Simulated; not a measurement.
C3H6O2Si, SMILES `C=C1O[SiH]1OC`. Charge 0, multiplicity 1.

```csv
atom,x (Å),y (Å),z (Å)
C1,1.2605,2.2640,1.5220
C2,0.9096,1.3465,0.6442
O3,1.7331,0.4087,-0.0425
Si4,0.1292,0.2110,-0.4610
O5,-0.6737,-1.0926,0.0488
C6,-1.3486,-2.0394,-0.7535
H7,2.2958,2.3911,1.8193
H8,0.5074,2.9027,1.9627
H9,-0.2203,0.4946,-1.8675
H10,-1.4392,-1.7050,-1.7926
H11,-2.3489,-2.1955,-0.3465
H12,-0.8049,-2.9862,-0.7334
```

(1) What are the harmonic wavenumbers in cm⁻¹ at PBE0-D4/def2-TZVP (finite differences of forces, unscaled)? (Estimate.)

(2) Is this a minimum?

(3) Give the ideal-gas thermochemistry at 298.15 K and 1 bar (rigid rotor, harmonic oscillator; point group C1, symmetry number 1).

(4) Rotational constants (cm⁻¹)?

Answers

(1) Computed: 57, 107, 122, 220, 278, 335, 408, 608, 692, 715, 734, 833, 853, 866, 959, 1121, 1159, 1186, 1231, 1410, 1484, 1490, 1505, 1770, 2263, 3031, 3108, 3132, 3164, 3264.

(2) Yes, all 30 modes are real.

(3) Zero-point energy 227.9 kJ/mol; H(298) − E = 250.2 kJ/mol; entropy 358.3 J/(mol·K), of which translation 166.6, rotation 113.1, vibration 78.7; G(298) − E = 143.4 kJ/mol. Modes under 100 cm⁻¹ are hindered rotations or soft bends, so the harmonic entropy is rough.

(4) 0.3411, 0.05189, 0.04908.

Wall-clock times of runs on this molecule (12 atoms): PBE0-D4/def2-TZVP relaxation, 35 s; PBE0-D4/def2-TZVP vibrational analysis, 1.9 min. They ran on 4 threads of Intel Xeon 6975P-C. The hosts were shared with other jobs. The program was a development build.
